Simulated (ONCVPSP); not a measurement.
## Scattering properties, ONCV potential for erbium

* Element: Er
* Generator: ONCVPSP 4.0.1
* Type: optimised norm-conserving Vanderbilt (ONCV)
* Functional: LDA (Perdew-Wang 92)
* Relativity: scalar-relativistic
* Frozen core: [Kr] 4d10
* Valence charge: 22
* Reference configuration: 4f12 5s2 5p6 5d1 6s1
* Partial waves: 5s+6s: rc 2.30 bohr, ncon 4, nbas 9, qcut 6.2 1/bohr, 2 projectors; 5p: rc 2.45 bohr, ncon 4, nbas 7, qcut 5.9 1/bohr, 2 projectors, debl 2.4 Ha; 5d: rc 3.20 bohr, ncon 4, nbas 8, qcut 4.1 1/bohr, 2 projectors, debl 3.7 Ha; 4f: rc 1.00 bohr, ncon 5, nbas 9, qcut 14.4 1/bohr, 2 projectors, debl 1 Ha
* Local potential: polynomial inside 0.65 bohr (lpopt 1, dvloc0 0 Ha)
* Core correction: Teter function, fcfact 4.25, rcfact 1.4

The phase is arctan(r·R′/R) of the radial function R(r), unwrapped; energies in Ha, scanned from -3 to 5 Ha. A pole is an energy at which the radial function vanishes at the test radius. The pseudo phase is shifted by a multiple of π to meet the all-electron one at the reference energy, and phase errors are pseudo minus all-electron; the curves can meet again beyond the range given. Levels narrower than the energy grid can be missing from the lists of poles.

For each channel, where are the poles, and over which energies does the pseudopotential scatter like the atom?

```
channel  radius (bohr)  reference energy (Ha)  poles, all-electron     poles, pseudo  unbroken range about the reference energy with phases within 0.05 rad  phase error 1 Ha above the reference energy (rad)
      s           2.34                  -0.14          -1.78, 2.78       -1.78, 2.69                                                              below 3.8                                             -0.002
      p           2.48                  -0.95          -0.77, 3.12       -0.77, 3.10                                                              below 4.9                                             -0.000
      d           3.25                  -0.03           0.25, 2.26  0.25, 0.94, 2.35                                                              below 0.7                                             -2.197
      f           1.01                  -0.10                 1.49              1.49                                                        the whole range                                             -0.000
```

Note: ghosts flagged at negative energy: s at -415.8 eV, p at -96.2 eV; GHOST(+) flagged for d at 25.7 eV. A true bound ghost makes a file unfit for plane-wave use.

Phases in the p channel:

| E (Ha) | all-electron | pseudo |
| --- | --- | --- |
| -2.98 | 1.347 | 1.347 |
| -2.54 | 1.314 | 1.315 |
| -2.10 | 1.260 | 1.260 |
| -1.66 | 1.138 | 1.138 |
| -1.22 | 0.309 | 0.309 |
| -0.78 | -1.562 | -1.562 |
| -0.34 | -1.802 | -1.802 |
| 0.10 | -2.026 | -2.026 |
| 0.54 | -2.605 | -2.606 |
| 0.98 | -3.871 | -3.871 |
| 1.42 | -4.363 | -4.363 |
| 1.86 | -4.531 | -4.531 |
| 2.30 | -4.617 | -4.618 |
| 2.74 | -4.674 | -4.675 |
| 3.18 | -4.719 | -4.720 |
| 3.62 | -4.761 | -4.763 |
| 4.06 | -4.808 | -4.813 |
| 4.50 | -4.873 | -4.888 |
| 4.94 | -4.996 | -5.052 |

Run time: the ONCVPSP run behind this took 8 s of wall time on one thread (processor not recorded).
